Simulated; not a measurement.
A nudged elastic band was laid between two geometries of C₂H₈BrNSi (13 atoms, charge 0, multiplicity 1).

Theory: RKS PBE0-D4/def2-SVP.

```json
{
 "movable images": "5",
 "climbing image": "yes",
 "spring": "5.0 eV/Å²",
 "optimiser": "quadratic models (default)",
 "start path": "IDPP",
 "force threshold": "0.03 eV/Å",
 "iteration limit": "60",
 "end points": "relaxed"
}
```

First end point:

```xyz
13
Properties=species:S:1:pos:R:3
N -0.142 2.016 1.262
C -0.558 1.054 0.246
Si 0.489 -0.524 0.200
C -0.071 -1.764 -1.120
Br 0.005 -0.937 -2.883
H -0.150 1.595 2.189
H 0.815 2.323 1.097
H -1.618 0.790 0.407
H -0.535 1.536 -0.745
H 1.921 -0.170 -0.045
H 0.405 -1.207 1.534
H -1.110 -2.092 -0.970
H 0.570 -2.655 -1.158
```

Last end point:

```xyz
13
Properties=species:S:1:pos:R:3
N 0.181 1.878 1.288
C -0.324 1.060 0.197
Si 0.605 -0.583 0.178
C -0.172 -1.785 -1.065
Br -0.184 -0.999 -2.848
H -0.102 1.497 2.188
H -0.188 2.825 1.244
H -1.423 0.883 0.188
H -0.096 1.550 -0.764
H 2.042 -0.385 -0.166
H 0.510 -1.225 1.531
H -1.216 -2.023 -0.818
H 0.388 -2.728 -1.138
```

Q: Which bonds break or form, and what moves?

A: No bond is made or broken. The height of N1 over the plane of its neighbours goes from 0.38 to -0.37 Å.

Q: What energy profile does the band end with?

A: The forces met the threshold. The highest image is number 3 of 0 to 6, 16.2 kJ/mol above the first end and 18.3 kJ/mol above the last; the last end lies 2.1 kJ/mol below the first. A vibrational analysis at the climbing image gives one clearly imaginary mode, 628i cm⁻¹: a first-order saddle point.

```json
{"image": "0", "path coordinate (Å)": "0.00", "energy (kJ/mol)": "0.0", "height of N1 over the plane of its neighbours (Å)": "0.38"}
{"image": "1", "path coordinate (Å)": "0.34", "energy (kJ/mol)": "1.2", "height of N1 over the plane of its neighbours (Å)": "0.37"}
{"image": "2", "path coordinate (Å)": "0.68", "energy (kJ/mol)": "5.0", "height of N1 over the plane of its neighbours (Å)": "0.33"}
{"image": "3", "path coordinate (Å)": "1.02", "energy (kJ/mol)": "16.2", "height of N1 over the plane of its neighbours (Å)": "0.03"}
{"image": "4", "path coordinate (Å)": "1.29", "energy (kJ/mol)": "4.7", "height of N1 over the plane of its neighbours (Å)": "-0.25"}
{"image": "5", "path coordinate (Å)": "1.56", "energy (kJ/mol)": "-1.4", "height of N1 over the plane of its neighbours (Å)": "-0.36"}
{"image": "6", "path coordinate (Å)": "1.83", "energy (kJ/mol)": "-2.1", "height of N1 over the plane of its neighbours (Å)": "-0.37"}
```

Q: What is the geometry of the highest image?

A: 
```xyz
13
Properties=species:S:1:pos:R:3:forces:R:3
N 0.013 1.869 1.316 -0.01 -0.02 -0.01
C -0.434 1.058 0.221 0.00 0.00 0.00
Si 0.517 -0.575 0.182 0.00 -0.01 0.00
C -0.176 -1.795 -1.094 0.00 0.00 0.00
Br -0.136 -0.994 -2.870 0.00 0.00 -0.01
H 0.052 1.500 2.251 0.01 0.01 0.01
H 0.376 2.795 1.165 0.00 0.00 0.01
H -1.532 0.881 0.204 0.00 0.00 0.00
H -0.217 1.571 -0.731 0.00 0.00 0.00
H 1.961 -0.330 -0.112 0.00 0.00 0.00
H 0.412 -1.232 1.527 0.00 0.00 0.00
H -1.224 -2.058 -0.891 0.00 0.00 0.00
H 0.408 -2.724 -1.152 0.00 0.00 0.00
```

Q: What are the harmonic wavenumbers there?

A: 628i, 66, 83, 121, 161, 207, 310, 462, 539, 605, 691, 742, 769, 830, 861, 937, 1018, 1069, 1144, 1161, 1278, 1297, 1401, 1442, 1597, 2196, 2240, 2964, 3107, 3110, 3185, 3682, 3812 cm⁻¹.

Run time: 2.3 min on 2 threads of Intel(R) Xeon(R) Platinum 8488C (Sapphire Rapids), with other jobs on the host, peak memory 0.38 GiB.
